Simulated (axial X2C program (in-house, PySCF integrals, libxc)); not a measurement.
## Photoelectron levels of LvC by EOM-IP-CCSD

Computed with an in-house all-electron X2C program for linear molecules (integrals from PySCF): two-component X2C with atomic mean-field Coulomb and Gaunt terms, Gaussian nuclei, basis Lv dyall-cv3z, C dyall-v3z with contracted cores.

R = 2.200 Å (near the PBE0 minimum at charge 0 of the determinant lowest at the starting distance; the state shown can have its own minimum elsewhere).

Hartree–Fock spinors of LvC (one of each Kramers pair; a window near the gap, which can cut inner shells):

| ω | occupied | ε (eV) | character |
| --- | --- | --- | --- |
| 5/2 | yes | -30.50 | 100% Lv d |
| 1/2 | yes | -27.84 | 81% Lv s, 7% C p, 7% C s |
| 1/2 | yes | -18.98 | 58% C s, 30% Lv p, 6% Lv s |
| 1/2 | yes | -13.96 | 73% Lv p, 15% C s, 8% C p |
| 1/2 | yes | -8.21 | 62% C p, 32% Lv p, 2% C s |
| 3/2 | yes | -7.37 | 58% C p, 38% Lv p, 2% Lv d |
| 3/2 | no | 0.64 | 60% Lv p, 31% C p, 7% Lv d |
| 1/2 | no | 1.48 | 57% Lv p, 24% C p, 7% Lv d |
| 1/2 | no | 2.49 | 60% C p, 28% Lv p, 9% Lv d |
| 1/2 | no | 3.29 | 87% Lv p, 10% C p |
| 1/2 | no | 4.68 | 66% Lv s, 15% Lv d, 10% C s |
| 3/2 | no | 5.21 | 93% Lv p, 6% C p |

Vertical ionisation energies of LvC to the states of LvC⁺:

```json
{"Ω of LvC⁺": "3/2", "vertical IE (eV)": "7.917", "above lowest (cm⁻¹)": "0", "ionised spinor": "58% C pπ, 38% Lv pπ", "one-hole weight": "0.92"}
{"Ω of LvC⁺": "1/2", "vertical IE (eV)": "8.025", "above lowest (cm⁻¹)": "867", "ionised spinor": "47% C pσ, 18% C pπ, 13% Lv pσ", "one-hole weight": "0.91"}
```

Problem. How far does the lowest EOM-IP-CCSD energy lie from the Koopmans value −ε of the highest filled spinor?

Solution. 7.917 eV against 7.37 eV, a shift of 0.55 eV: relaxation of the final state lowers the energy and the loss of correlation raises it.

This point took 21 s on 1 thread of Arm Neoverse V2, on a shared host.

Reference electrons by ω block (each with its −ω partner): 1/2: 33, 3/2: 18, 5/2: 8, 7/2: 2. 20 electrons of LvC correlated (inner shells frozen), 88 natural virtual spinors (a truncated set); levels can be off by some tenths of an eV. Roots sought by Ω: (1/2: 4, 3/2: 3, 5/2: 1); the list ends where they run out and leaves out roots under 60 % one-particle weight. The solver can skip a root, and states that need a further excitation, which the method places far too high, are missing though they may lie low or lowest. T1 of the reference 0.020 (Lee–Taylor). Number of frozen shells: Lv 6 s, 5 p, 3 d, 2 f; C 1 s. Large amplitudes in the reference (orbital relaxation or multireference character) lower the reliability.
